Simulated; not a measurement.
Reactions of C2H5BS, SMILES `CBC=S`.

Program: an electronic-structure code. Geometries: PBE0-D4/def2-TZVP. ΔE: electronic, gas phase. CCSD(T)/CBS adds triple-zeta CCSD(T) − MP2 to the extrapolated MP2 energy (def2 sets, frozen cores). This one scheme is used for every species. Elements past krypton have def2 core potentials. For I outer-core shells are correlated without core-valence functions, which leaves a few kJ/mol of doubt a bond. One conformer a species, not always the lowest. Close contacts that the SMILES don't draw, and that count in the energies: S···B 2.17 Å in `BC=S`.

(1) Order these by ΔE at CCSD(T)/CBS, lowest first. (An estimate is asked.)
A. `CBC=S` + `C=C(O)[SiH3]` → `C=C([SiH3])OC=S` + `BC`
B. `CBC=S` + `CCCC(C)C` → `CC(C)CC(C)C` + `BC=S`
C. `CBC=S` + `OCO` → `COCO` + `BC=S`
D. `CBC=S` + `BS` → `BSBC` + `C=S`
E. `CBC=S` + HCl → `CBCl` + `C=S`
F. `CBC=S` + HI → `CBI` + `C=S`
G. `CBC=S` + `O[SiH2][SiH3]` → `CBO[SiH2][SiH3]` + `C=S`

Largest T1 diagnostic: 0.021, for `BC=S`.

Results:

(1) G (-117.9 kJ/mol), E (-78.4 kJ/mol), F (-58.8 kJ/mol), D (-47.7 kJ/mol), B (+36.7 kJ/mol), A (+45.1 kJ/mol), C (+88.0 kJ/mol).

Wall-clock times of runs on species here: PBE0-D4/def2-TZVP vibrational analysis (13 runs), 1.5 s to 4.1 min each. They ran on 2 to 4 threads of various AMD EPYC, Arm Neoverse and Intel Xeon processors (where recorded). Some shared hosts; development build.
